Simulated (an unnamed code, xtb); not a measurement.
**CH7BN2Si2: which of two structures lies lower**

Structure X: `BN([SiH3])[SiH2]C#N`, a singlet. Structure Y: a singlet given by its coordinates. Both are isolated molecules in the gas phase, relaxed with PBE0-D3(BJ)/def2-SVP; the shapes shown needn't be the lowest conformers.

X (Å):

```json
{"atom": "C", "x (Å)": "1.9755", "y (Å)": "0.2508", "z (Å)": "-1.4456"}
{"atom": "B", "x (Å)": "-1.7471", "y (Å)": "-1.1685", "z (Å)": "-1.3858"}
{"atom": "N", "x (Å)": "-0.9083", "y (Å)": "-0.0750", "z (Å)": "-1.0596"}
{"atom": "N", "x (Å)": "3.0135", "y (Å)": "0.0766", "z (Å)": "-0.9584"}
{"atom": "Si", "x (Å)": "-1.0840", "y (Å)": "0.6414", "z (Å)": "0.5640"}
{"atom": "Si", "x (Å)": "0.2878", "y (Å)": "0.5235", "z (Å)": "-2.1902"}
{"atom": "H", "x (Å)": "-2.5561", "y (Å)": "-1.5514", "z (Å)": "-0.5676"}
{"atom": "H", "x (Å)": "-1.6606", "y (Å)": "-1.7081", "z (Å)": "-2.4655"}
{"atom": "H", "x (Å)": "-0.1520", "y (Å)": "1.8052", "z (Å)": "0.6296"}
{"atom": "H", "x (Å)": "-2.4868", "y (Å)": "1.1023", "z (Å)": "0.7565"}
{"atom": "H", "x (Å)": "-0.7238", "y (Å)": "-0.3591", "z (Å)": "1.6055"}
{"atom": "H", "x (Å)": "0.1644", "y (Å)": "1.9918", "z (Å)": "-2.3902"}
{"atom": "H", "x (Å)": "0.2223", "y (Å)": "-0.2268", "z (Å)": "-3.4668"}
```

Y (Å):

```xyz
13

C     1.0695   -1.6002    0.4058
B     1.1077    0.3674    3.0123
N     0.5898   -2.5450   -0.0672
N     1.1681    1.3760    0.4019
Si    1.8157   -0.0627    1.1667
Si    0.1683    1.9696    1.6667
H     2.0323    0.5180    3.7867
H     0.1503   -0.2362    3.4359
H     3.2826   -0.2253    0.9681
H     1.2232    1.6985   -0.5582
H     0.8215    1.6543    3.1395
H    -1.2499    1.5314    1.7224
H     0.2509    3.4455    1.8749
```

Close contacts (Å): C1–N3 1.16, C1–Si5 1.87, B2–Si5 2.02, B2–Si6 2.29, N4–Si5 1.75, N4–Si6 1.72, Si5–Si6 2.66, B2–H7 1.22, B2–H8 1.21, B2–H11 1.32, N4–H10 1.01, Si5–H9 1.49, Si6–H11 1.64, Si6–H12 1.49, Si6–H13 1.49.

Problem. Which of the two would you expect CCSD(T)/def2-SVP + ΔMP2/def2-TZVPP electronic energies to favour?

Solution. Structure X; the calculation gives E(Y) − E(X) = +1.267 eV.

How the difference moves with the method:

| level | geometry | E(Y) − E(X) (eV) | departure from the last row (eV) | job, with rough time for the two |
| --- | --- | --- | --- | --- |
| PBE0-D3(BJ)/def2-SVP | PBE0-D3(BJ)/def2-SVP | +1.028 | −0.238 | optimisation, 9.4 min |
| HF/def2-SVP | PBE0-D3(BJ)/def2-SVP | +2.073 | +0.806 | part of the CCSD(T) run |
| MP2/def2-SVP | PBE0-D3(BJ)/def2-SVP | +1.471 | +0.204 | part of the CCSD(T) run |
| CCSD(T)/def2-SVP | PBE0-D3(BJ)/def2-SVP | +1.506 | +0.239 | single point |
| CCSD(T)/def2-SVP + ΔMP2/def2-TZVPP | PBE0-D3(BJ)/def2-SVP | +1.267 |  | single point, 2.5 min |

None of the levels shown reverses the order. The largest departure from CCSD(T)/def2-SVP + ΔMP2/def2-TZVPP is that of HF/def2-SVP, 0.806 eV. Levels run at GFN2-xTB geometries aren't shown. The last row adds to CCSD(T) the change of the MP2 difference between the two basis sets, here −0.239 eV, a large step that makes the value less sure.

With thermal terms from frequencies at re-optimised GFN2-xTB minima (ideal gas, soft modes damped towards free rotors, one conformer each, 298.15 K, 1 atm): the zero-point term adds +0.034 eV; ΔH is +1.293 and ΔG +1.314 eV.

The correlated steps freeze 14 core orbitals. Programs: unnamed code, xtb 6.7.1; the last row on 2 threads of Intel(R) Xeon(R) Processor @ 2.50GHz (Skylake/Cascade Lake) on a shared host.

Wall times with 13 atoms in the input: unnamed code (10 runs), 1.3 s to 4.9 min each. They ran on 2 threads of Intel Xeon at 2.5 GHz (Skylake/Cascade Lake). Each time covers all that its run computed. The machines were shared with other jobs. The unnamed code was a development build.
